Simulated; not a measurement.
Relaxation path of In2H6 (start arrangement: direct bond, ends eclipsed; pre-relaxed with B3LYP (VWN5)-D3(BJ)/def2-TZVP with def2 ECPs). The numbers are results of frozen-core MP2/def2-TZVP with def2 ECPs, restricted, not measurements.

SMILES: [InH3].[InH3]
```xyz
8

In     0.0000     0.0000    -4.0342
In     0.0000     0.0000     4.0342
H      1.7312     0.0000    -4.0318
H     -0.8656     1.4992    -4.0316
H     -0.8656    -1.4992    -4.0316
H      1.7312     0.0000     4.0318
H     -0.8656     1.4992     4.0316
H     -0.8656    -1.4992     4.0316
```
Charge 0, spin multiplicity 1.

Energy above the end point at the optimiser's evaluations (trial steps that it rejected included):

```
evaluation | kcal/mol
        1 | ############################## 0.59
        2 | ############## 0.28
        3 | ### 0.07
        4 | ### 0.07
        5 | ### 0.06
        6 | ### 0.06
        7 | ### 0.06
        8 | ## 0.05
        9 | ## 0.03
       10 | # 0.02
       11 | # 0.02
       12 | # 0.01
       13 |  0.01
       14 |  0.00
       15 |  0.00
```

Distances along the way (Å):

| evaluation | H4–H7 | In1–In2 |
|---|---|---|
| 1 | 8.06 | 8.07 |
| 3 | 8.08 | 8.08 |
| 6 | 8.21 | 8.21 |
| 9 | 9.22 | 9.22 |
| 12 | 10.38 | 10.38 |
| 15 | 11.54 | 11.54 |

Outcome: it ends as separated H3In + H3In (closest contact H4···H7 11.5 Å), SMILES [InH3].[InH3]; no bound minimum reached, the pieces drift apart (imaginary modes left, in cm⁻¹: 18i, 18i, 10i, 10i; the symmetry of the start may hold them in an orientation that does not bind) (D3h). Spin–orbit coupling is left out, which matters for heavy atoms. Distances between the pieces and their soft modes are only loosely converged. Another start of this set ends 26.3 kcal/mol lower at this level (three-dimensional, 9 bonds (2 H with 2 neighbours, 2 In with 5 neighbours); D2h).
